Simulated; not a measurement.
Two structures of C₂H₈BNS, singlet, reached by relaxing down either side of one saddle point (PBE0-D4/def2-TZVP). Energies are electronic, without zero-point energy. Basis: def2-TZVPP and def2-QZVPP; cores frozen in the correlated methods. Extrapolation: Hartree–Fock as exp(−7.88 √X), correlation as X^−2.97. First:

```
atom    x (Å)    y (Å)    z (Å)
  B1   0.5212   0.2728  -0.4721
  S2   1.9984   0.6205  -1.5103
  N3   0.5996  -0.8829   0.3097
  C4  -0.3827  -1.4224   1.2178
  H5   1.4394  -1.4385   0.2577
  C6  -0.7102   1.2497  -0.5108
  H7   1.5384   1.7495  -2.0666
  H8   0.0034  -1.4780   2.2408
  H9  -0.6962  -2.4278   0.9188
 H10  -1.2674  -0.7887   1.2304
 H11  -0.4007   2.2618  -0.2333
 H12  -1.1082   1.3170  -1.5279
 H13  -1.5347   0.9669   0.1461
```

Second:

```
13
angstrom
B -0.8210 0.5670 0.0913
S 2.1980 -0.6738 -1.8223
N -0.4200 -0.4190 0.7274
C -0.0094 -1.5295 1.4810
H 1.1830 -0.5338 -0.9450
C -1.2823 1.7802 -0.7266
H 3.0204 0.0782 -1.0757
H 0.2603 -1.2387 2.5014
H 0.8653 -2.0131 1.0321
H -0.8039 -2.2797 1.5470
H -1.2564 2.6929 -0.1274
H -0.6311 1.9250 -1.5921
H -2.3028 1.6442 -1.0911
```

Question: Which bonds change from the first to the second?

Answer: C₂H₈BNS ([CH3][NH][B]([CH3])[SH]) → C₂H₆BN ([CH3][B][N][CH3]) + H₂S; bonds formed: S2–H5; bonds broken: B1–S2, N3–H5.

Question: Give the saddle point's structure and its height above each. (Judge from chemistry; the value comes from the calculation.)

Answer: By the calculation: 2.786 eV above the first and 1.019 eV above the second (CCSD(T) at an estimated basis limit (MP2 extrapolated from triple and quadruple zeta, plus CCSD(T) − MP2 in triple zeta)).
| atom | x (Å) | y (Å) | z (Å) |
| --- | --- | --- | --- |
| B1 | 0.0616 | 0.2298 | -0.3979 |
| S2 | 1.8053 | 0.3183 | -1.7226 |
| N3 | 0.4175 | -0.8357 | 0.2999 |
| C4 | -0.3125 | -1.4652 | 1.3637 |
| H5 | 1.8166 | -0.6881 | -0.7334 |
| C6 | -0.9936 | 1.3440 | -0.6596 |
| H7 | 2.5168 | 1.1903 | -0.9870 |
| H8 | 0.2796 | -1.4671 | 2.2860 |
| H9 | -0.5150 | -2.5143 | 1.1213 |
| H10 | -1.2761 | -0.9863 | 1.5913 |
| H11 | -0.5828 | 2.3449 | -0.4994 |
| H12 | -1.3757 | 1.3110 | -1.6834 |
| H13 | -1.8417 | 1.2184 | 0.0210 |

T1 diagnostic: at most 0.014.

Labels in which every atom is bracketed show which atoms are joined, not bond orders.

For scale, one of the runs: CCSD(T)/def2-TZVPP, 278 basis functions, launched by `dft run in.yaml --threads 8 --pin off --events-out ev --progress --plain --max-ram 19148MiB`. Time: 99 s of wall clock on 8 CPU threads of a Oxide Virtual Turin-like; the host was shared. Peak host memory: 7.9 GiB.
